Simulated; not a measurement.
The numbers below are computed, except where a source is named.
Problem. All-electron atom: Rn68+ in [Ar]. Code: a radial shooting solver on a logarithmic mesh with Libxc functionals. Model: Dirac Kohn-Sham, PBE, spin-unpolarised, spherical densities, finite nucleus; Fermi nuclear charge, rms radius 5.6915 fm. Some entries of the table are withheld. Estimate them.

orbital  occ.  eigenvalue (hartree)  <r^2> (bohr^2)
1s1/2       2             -3821.383       0.0003153
2s1/2       2             -858.8759        0.004616
2p1/2       2             -836.3076        0.003217
2p3/2       4             -733.6380        0.004341
3s1/2       2             -337.1035         0.02683
3p1/2       2                   (1)             (2)
3p3/2       4                   (3)             (4)
3d3/2       0                   (5)         0.02078
3d5/2       0                   (6)         0.02201
4s1/2       0                   (7)         0.09460

Solution. 
(1) 3p1/2 eigenvalue (hartree): -328.4726
(2) 3p1/2 <r^2> (bohr^2): 0.02386
(3) 3p3/2 eigenvalue (hartree): -301.4679
(4) 3p3/2 <r^2> (bohr^2): 0.02857
(5) 3d3/2 eigenvalue (hartree): -289.9740
(6) 3d5/2 eigenvalue (hartree): -283.9210
(7) 4s1/2 eigenvalue (hartree): -176.7967

The run behind this took 0.06 s (wall time) on one thread (processor not recorded).
